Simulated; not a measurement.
Results of a calculation; reference values are marked as such.
Species: neutral rhenium. Configuration: [Xe] 4f14 5d4 6s2 7s1 (not the ground configuration). Code: a radial shooting solver on a logarithmic mesh with Libxc functionals. Model: scalar-relativistic Kohn-Sham, PBEsol, spin-polarised, spherical densities, point nucleus; open shells are filled with parallel spins first (spin-orbit coupling, left out, can overturn this in heavy ions).

Radial electron density D(r) = 4 pi r^2 rho(r):

| r (bohr) | D(r) (e/bohr) | spin D(r) |
|---|---|---|
| 0.003552 | 46.43 | 0.000245 |
| 0.004202 | 55.74 | 0.000276 |
| 0.004931 | 65.25 | 0.000296 |
| 0.005833 | 75.46 | 0.000294 |
| 0.0069 | 85.21 | 0.000255 |
| 0.008162 | 93.61 | 0.000155 |
| 0.009656 | 99.70 | -0.0000288 |
| 0.01142 | 102.7 | -0.000322 |
| 0.01351 | 102.3 | -0.000734 |
| 0.01598 | 98.95 | -0.00123 |
| 0.01876 | 94.63 | -0.00167 |
| 0.02219 | 91.41 | -0.00179 |
| 0.02625 | 92.47 | -0.000933 |
| 0.03105 | 99.79 | 0.00207 |
| 0.03673 | 112.8 | 0.00916 |
| 0.04345 | 127.5 | 0.0232 |
| 0.05139 | 137.4 | 0.0475 |
| 0.0608 | 137.0 | 0.0850 |
| 0.07135 | 127.0 | 0.132 |
| 0.0844 | 113.2 | 0.187 |
| 0.09984 | 106.7 | 0.228 |
| 0.1181 | 112.7 | 0.230 |
| 0.1397 | 124.2 | 0.173 |
| 0.1653 | 125.7 | 0.0683 |
| 0.1955 | 108.6 | -0.0223 |
| 0.2313 | 82.62 | -0.0106 |
| 0.2714 | 67.15 | 0.133 |
| 0.321 | 68.73 | 0.348 |
| 0.3798 | 77.39 | 0.454 |
| 0.4492 | 76.27 | 0.330 |
| 0.5314 | 61.46 | 0.0686 |
| 0.6286 | 42.32 | -0.0444 |
| 0.7436 | 28.28 | 0.256 |
| 0.8797 | 20.83 | 0.992 |
| 1.032 | 16.64 | 1.86 |
| 1.221 | 12.58 | 2.55 |
| 1.445 | 8.615 | 2.76 |
| 1.709 | 5.519 | 2.46 |
| 2.021 | 3.551 | 1.85 |
| 2.391 | 2.350 | 1.17 |
| 2.829 | 1.503 | 0.597 |
| 3.346 | 0.8515 | 0.231 |
| 3.927 | 0.4320 | 0.0783 |
| 4.645 | 0.2132 | 0.0586 |
| 5.495 | 0.1632 | 0.109 |
| 6.5 | 0.1794 | 0.165 |
| 7.689 | 0.1787 | 0.176 |
| 9.096 | 0.1315 | 0.131 |
| 10.76 | 0.06719 | 0.0672 |
| 12.73 | 0.02498 | 0.0250 |
| 14.94 | 0.007242 | 0.00724 |
| 17.67 | 0.001351 | 0.00135 |
| 20.9 | 0.0001604 | 0.000160 |

D(r) has 5 maxima, at r = 0.0122, 0.0557, 0.155, 0.408, 7.10 bohr, and minima at 0.0235, 0.0998, 0.289, 5.45 bohr, inside which lie 1.90, 11.03, 29.92, 74.09 electrons.

Timing: the run behind this took 0.49 s on one thread (processor not recorded).
